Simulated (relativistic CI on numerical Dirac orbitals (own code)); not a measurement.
Energy levels of Bh LIX

Method of calculation: Dirac-Coulomb-Breit CI, separate exchange-only KLI orbitals for each configuration, model QED, unscaled Slater integrals (own radial code, finite nucleus).

Configuration list (outside the closed core [Ar] 3d10): 4s²4p⁶4d¹⁰4f³, 4s²4p⁶4d⁹4f⁴, 4s²4p⁵4d¹⁰4f⁴, 4s²4p⁶4d¹⁰4f²5s, 4s²4p⁶4d¹⁰4f²5p, 4s²4p⁶4d¹⁰4f5s², 4s4p⁶4d¹⁰4f⁴, 4s²4p⁶4d⁹4f³5s, 4s²4p⁶4d¹⁰4f5s5p, 4s²4p⁶4d¹⁰4f²5d, 4s²4p⁶4d⁹4f²5s², 4s²4p⁶4d¹⁰4f²6s, 4s4p⁶4d¹⁰4f²5s². Levels of other configurations are missing.

The lowest level is 4s²4p⁶4d¹⁰4f³ ⁴I°9/2, with 56 % of that term; Hund's rules for 4s²4p⁶4d¹⁰4f³ give ⁴I° with J = 9/2, in agreement.

```csv
No.,Configuration,Term,J,E (eV),%,Landé g
1,4s²4p⁶4d¹⁰4f³,⁴I°,9/2,0.000,56,0.817
2,4s²4p⁶4d¹⁰4f³,²D°,3/2,9.952,45,0.808
3,4s²4p⁶4d¹⁰4f³,⁴G°,5/2,16.435,39,0.809
4,4s²4p⁶4d¹⁰4f³,⁴I°,11/2,32.280,85,0.975
5,4s²4p⁶4d¹⁰4f³,²G°,9/2,37.239,35,0.986
6,4s²4p⁶4d¹⁰4f³,²K°,13/2,40.820,59,0.991
7,4s²4p⁶4d¹⁰4f³,⁴F°,5/2,41.193,63,0.996
8,4s²4p⁶4d¹⁰4f³,²G°,7/2,41.575,54,0.981
9,4s²4p⁶4d¹⁰4f³,⁴S°,3/2,41.600,35,1.242
10,4s²4p⁶4d¹⁰4f³,²L°,15/2,45.257,51,1.006
11,4s²4p⁶4d¹⁰4f³,⁴G°,7/2,46.328,57,1.061
12,4s²4p⁶4d¹⁰4f³,⁴D°,5/2,49.042,38,1.077
13,4s²4p⁶4d¹⁰4f³,⁴D°,1/2,49.080,65,0.219
14,4s²4p⁶4d¹⁰4f³,⁴D°,3/2,49.194,42,1.034
15,4s²4p⁶4d¹⁰4f³,²I°,11/2,49.304,45,1.028
16,4s²4p⁶4d¹⁰4f³,²H°,9/2,53.243,39,1.052
17,4s²4p⁶4d¹⁰4f³,⁴I°,13/2,68.352,72,1.052
18,4s²4p⁶4d¹⁰4f³,⁴D°,7/2,68.435,39,1.197
19,4s²4p⁶4d¹⁰4f³,²H°,9/2,73.578,41,1.067
20,4s²4p⁶4d¹⁰4f³,⁴I°,15/2,74.780,47,1.071
21,4s²4p⁶4d¹⁰4f³,²H°,11/2,75.012,65,1.094
22,4s²4p⁶4d¹⁰4f³,⁴F°,7/2,75.431,49,1.069
23,4s²4p⁶4d¹⁰4f³,⁴S°,3/2,76.872,41,1.290
24,4s²4p⁶4d¹⁰4f³,²D°,5/2,79.816,67,1.164
25,4s²4p⁶4d¹⁰4f³,⁴G°,9/2,80.023,50,1.104
26,4s²4p⁶4d¹⁰4f³,²I°,11/2,82.387,38,1.077
27,4s²4p⁶4d¹⁰4f³,²P°,1/2,82.416,65,0.424
28,4s²4p⁶4d¹⁰4f³,²I°,13/2,82.952,84,1.046
29,4s²4p⁶4d¹⁰4f³,²L°,17/2,84.016,100,1.049
30,4s²4p⁶4d¹⁰4f³,²D°,3/2,85.330,45,0.995
31,4s²4p⁶4d¹⁰4f³,²F°,5/2,87.051,47,0.967
32,4s²4p⁶4d¹⁰4f³,⁴D°,7/2,89.475,39,1.188
33,4s²4p⁶4d¹⁰4f³,²G°,9/2,92.831,72,1.060
34,4s²4p⁶4d¹⁰4f³,²F°,7/2,96.398,46,1.040
35,4s²4p⁶4d¹⁰4f³,²K°,15/2,106.816,47,1.102
36,4s²4p⁶4d¹⁰4f³,²F°,5/2,107.818,60,0.976
37,4s²4p⁶4d¹⁰4f³,²G°,9/2,111.451,50,1.119
38,4s²4p⁶4d¹⁰4f³,²H°,11/2,114.943,51,1.121
39,4s²4p⁶4d¹⁰4f³,²D°,3/2,115.563,43,1.107
40,4s²4p⁶4d¹⁰4f³,²F°,5/2,127.096,52,1.027
41,4s²4p⁶4d¹⁰4f³,²F°,7/2,131.987,62,1.112
42,4d⁹4f⁴(3H),⁴H,9/2,375.916,21,0.953
43,4d⁹4f⁴(3H),⁴H,7/2,378.701,21,0.848
44,4d⁹4f⁴(3H),⁴I,11/2,381.384,20,0.947
45,4d⁹4f⁴(3H),⁴G,5/2,382.268,23,0.771
46,4d⁹4f⁴(5I),⁶G,3/2,383.775,31,0.592
47,4d⁹4f⁴(3F),⁴P,1/2,384.935,36,1.679
48,4d⁹4f⁴(3H),²K,13/2,386.828,21,0.952
49,4d⁹4f⁴(3H),⁴F,3/2,386.841,20,0.952
50,4d⁹4f⁴(3F),⁴F,5/2,388.042,17,1.110
51,4d⁹4f⁴(1D),²G,9/2,390.827,18,1.026
52,4d⁹4f⁴(1D),²F,7/2,395.270,16,1.072
53,4d⁹4f⁴(5I),⁶I,11/2,405.107,26,1.083
54,4d⁹4f⁴(3F),⁴F,9/2,408.621,18,1.137
55,4d⁹4f⁴(5I),⁶K,13/2,408.853,25,1.064
56,4d⁹4f⁴(3P),⁴D,5/2,409.724,18,1.203
57,4d⁹4f⁴(5I),⁴I,9/2,410.059,31,0.952
58,4d⁹4f⁴(5F),⁶P,3/2,410.957,29,1.806
59,4d⁹4f⁴(3F),⁴F,7/2,411.272,20,1.200
60,4d⁹4f⁴(5G),⁶F,5/2,411.538,25,1.298
61,4d⁹4f⁴(3H),⁴K,15/2,412.269,23,1.054
62,4d⁹4f⁴(5I),⁴H,7/2,412.829,25,0.899
63,4d⁹4f⁴(5I),⁴G,5/2,413.318,26,0.782
64,4d⁹4f⁴(5I),⁴K,11/2,414.138,36,0.950
65,4s²4p⁶4d⁹4f⁴,²I,13/2,414.150,20,1.035
66,4d⁹4f⁴(3K),⁴H,7/2,414.900,32,0.923
67,4d⁹4f⁴(3K),⁴L,17/2,415.117,25,1.054
68,4d⁹4f⁴(3K),⁴M,19/2,415.412,25,1.042
69,4d⁹4f⁴(1L),²N,21/2,415.739,31,1.035
70,4d⁹4f⁴(5I),⁶G,5/2,416.613,36,1.018
```

Energies count from the lowest computed level; ° marks odd parity. Percentages are summed over parent terms; the parents shown are those of the largest component, closed shells are left out there.

The mean weight of the leading LS term, summed over parents, in these 70 levels is 41 %, and that of the leading jj configuration (from the same eigenvectors) 96 %, so jj coupling describes them better and the LS labels are nominal.

At this charge energies of transitions that change n are usually good to better than 1 %, and those within a shell (Δn = 0) to a few per cent.

LS names give the leading component of a level, which can be under half, so a name can repeat, a term be missing and a line seem to break the LS rules.

Time and hardware: the run behind this took 2.5 s on one thread (processor not recorded).
